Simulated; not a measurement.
Neutral praseodymium, configuration [Kr] 4d10 4f5 5p6 6s2 (not the ground configuration). All-electron calculation, scalar-relativistic Kohn-Sham, MS2 meta-GGA, spin-polarised, spherical densities, finite nucleus; open shells are filled with parallel spins first (spin-orbit coupling, left out, can overturn this in heavy ions); meta-GGA in the generalised Kohn-Sham scheme; Fermi nuclear charge, rms radius 4.8919 fm. Program: a radial shooting solver on a logarithmic mesh with Libxc functionals.

Unscreened Slater integrals over Kohn-Sham orbitals (eV). They are taken over the spin-up orbitals.

\begin{tabular}{lr}
integral & value \\ \hline
F0(4f,4f) & 19.970 \\
F2(4f,4f) & 8.7412 \\
F4(4f,4f) & 5.3547 \\
F6(4f,4f) & 3.8177 \\
F0(4f,6s) & 7.2483 \\
G3(4f,6s) & 0.46825 \\
F0(4f,5p) & 15.399 \\
F2(4f,5p) & 6.0212 \\
G2(4f,5p) & 3.9950 \\
G4(4f,5p) & 2.8986 \\
F0(4f,4d) & 24.960 \\
F2(4f,4d) & 11.065 \\
F4(4f,4d) & 6.8909 \\
G1(4f,4d) & 12.897 \\
G3(4f,4d) & 7.9367 \\
G5(4f,4d) & 5.5674 \\
F0(6s,6s) & 5.6726 \\
F0(6s,5p) & 7.0888 \\
G1(6s,5p) & 0.51604 \\
F0(6s,4d) & 7.5121 \\
G2(6s,4d) & 0.17793 \\
F0(5p,5p) & 13.861 \\
F2(5p,5p) & 7.4813 \\
F0(5p,4d) & 17.356 \\
F2(5p,4d) & 4.8543 \\
G1(5p,4d) & 1.3782 \\
G3(5p,4d) & 1.3311 \\
F0(4d,4d) & 33.436 \\
F2(4d,4d) & 17.016 \\
F4(4d,4d) & 11.365 \\
\end{tabular}

Derived for the open shells (J is the average intra-shell exchange parameter used in DFT+U). 4f: F4/F2 = 0.613, F6/F2 = 0.437, J = (286 F2 + 195 F4 + 250 F6)/6435 = 0.6991 eV.

Timing: the run behind this needed 0.8 s (wall time) on one thread (processor not recorded).
